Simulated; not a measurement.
Consider the redistribution: `[TeH][SiH]1BC1` + `OB(O)Br` → `OB(O)[TeH]` + `Br[SiH]1BC1`.

Program: an electronic-structure code. Geometries: PBE0-D4/def2-TZVP. ΔE: electronic, gas phase. CBS: MP2 limit from def2 TZ/QZ plus the TZ coupled-cluster correction, frozen cores. Functionals use def2-TZVPP. HSE06 is defined as in plane-wave codes. Elements past krypton have def2 core potentials. For Br, Te outer-core shells are correlated without core-valence functions, which leaves a few kJ/mol of doubt a bond. Scalar relativity is left out up to krypton. Each species was taken in one conformer, which may not be the lowest.

```
           level  ΔE (kJ/mol)  difference from CCSD(T)/CBS
       revPBE-D4          7.1                         -0.1
       r2SCAN-D4          4.3                         -2.9
        HSE06-D4          8.6                          1.4
            BLYP          2.0                         -5.2
            PBE0          7.6                          0.4
         r2SCANh          5.1                         -2.1
         LC-ωPBE          8.0                          0.8
     HF/def2-SVP         22.6                         15.4
CCSD(T)/def2-SVP         20.8                         13.6
 CCSD/def2-TZVPP          8.2                          1.0
     CCSD(T)/CBS          7.2                            0
```

(1) What do rigid-rotor, harmonic-oscillator terms from PBE0-D4/def2-TZVP frequencies (298.15 K, 1 bar) make of the CCSD(T)/CBS value? (Estimate.)

Largest T1 diagnostic among the species: 0.013.

## Answers

(1) The program gave: ΔZPE = +0.2 kJ/mol, ΔH = +8.0 kJ/mol, ΔS = 7 J/(mol·K), ΔG = +5.9 kJ/mol.

At CCSD(T), def2-SVP lies +13.6 kJ/mol from the extrapolated value and def2-TZVPP +0.5 kJ/mol. Leaving LDA and LC-ωPBE aside and taking each functional with its dispersion term where it has one, the values, not all of them listed here, spread over 4.8 kJ/mol, from r2SCAN-D4 to BHLYP-D4. From BLYP to BHLYP (50 % exact exchange), in def2-TZVPP and without D4, ΔE moves by +4.8 kJ/mol.

CCSD(T)/CBS has its own doubt, a few kJ/mol and more with outer-core shells, so smaller differences from it don't rank the levels.

Wall times of runs on species here (6 to 9 atoms): revPBE-D4/def2-TZVPP single point (4 runs), 0.7 to 5 s each; PBE-D4/def2-TZVPP single point (4 runs), 0.9 to 6 s each; BHLYP-D4/def2-TZVPP single point (4 runs), 1.1 to 8 s each; CCSD(T)/def2-SVP single point (4 runs), 1.5 to 11 s each; PBE0-D4/def2-TZVP relaxation (4 runs), 8 to 65 s each; PBE0-D4/def2-TZVP vibrational analysis (4 runs), 32 s to 4.9 min each. They ran on 2 to 4 threads of Arm Neoverse N1 or Intel Xeon Platinum 8488C (where recorded). Some hosts were shared with other jobs. The program was a development build.
